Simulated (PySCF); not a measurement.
Isomers of C2H8B2. All species are isolated molecules in the gas phase. One relaxed conformer stands for each flexible species; it need not be the lowest. Strings in code marks are SMILES.

Computed with ωB97X-D3(BJ)/def2-TZVP // B3LYP-D3(BJ)/def2-TZVP run with PySCF. All candidates: neutral, multiplicity 1. Delta-SCF ions had no search for a lower state. Excitations are Tamm–Dancoff values on a coarser integration grid. The basis has no diffuse functions, so Rydberg states are missing or too high.

The HOMO is -10.06 eV, the T1 excitation (TDA) is 4.43 eV and the vertical ionisation energy (Delta-SCF) is 10.00 eV.

**Question.** Which member has these values?
A. `CBBC` (C–B–B–C torsion 90°)
B. `BB(C)C`
C. `BCCB`
D. `BC(B)C`

**Answer.** A, `CBBC` (C–B–B–C torsion 90°). The others give `BB(C)C`: -10.17 eV, 4.08 eV, 10.09 eV; `BCCB`: -11.18 eV, 5.38 eV, 11.14 eV; `BC(B)C`: -11.14 eV, 5.01 eV, 11.04 eV
